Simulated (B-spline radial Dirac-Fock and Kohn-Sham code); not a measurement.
The L2-M23M23 Auger spectrum of Es

System: atomic einsteinium, [Rn] 5f11 7s2.

The run's input, task.json:

```json
{"items": [{
  "Z": 99,
  "q": 0,
  "cfg": [[1, 0, 2], [2, 0, 2], [2, 1, 6], [3, 0, 2], [3, 1, 6], [3, 2, 10], [4, 0, 2], [4, 1, 6], [4, 2, 10], [4, 3, 14], [5, 0, 2], [5, 1, 6], [5, 2, 10], [5, 3, 11], [6, 0, 2], [6, 1, 6], [7, 0, 2]],
  "A": 252,
  "rrms": 5.8505,
  "do": ["binding", "quiet", "double"]
}]}
```

Command: `python xray_run.py task.json out`

Level of theory: Dirac-Fock energy differences between relaxed states, corrected for Breit and QED terms; an atomic code on a B-spline grid. The two-hole levels come from diagonalising the Coulomb interaction among the jj configurations; intensities are independent-particle Coulomb rates. Kinetic energies are from the vacuum level. No correlation. Open outer shells are spectators and are not coupled to the holes.

```tsv
kinetic energy (eV)	J	leading jj holes (weight)	leading LS term (weight)	intensity (%)
12611.3	0	M2M2 (1.00)	³P0 (0.66)	30.1
13925.1	2	M2M3 (1.00)	¹D2 (0.67)	47.1
13938.4	1	M2M3 (1.00)	³P1 (1.00)	21.8
15210.1	0	M3M3 (1.00)	¹S0 (0.66)	0.5
15237.1	2	M3M3 (1.00)	³P2 (0.67)	0.4
```

The strongest line, by its leading LS label ¹D2, lies at 13925.1 eV. The mean weight of the leading component is 1.00 in jj and 0.73 in LS coupling, so jj labels describe these levels better.

Values without a named source are computed, but for edge energies of neutral atoms, which are taken from tables.
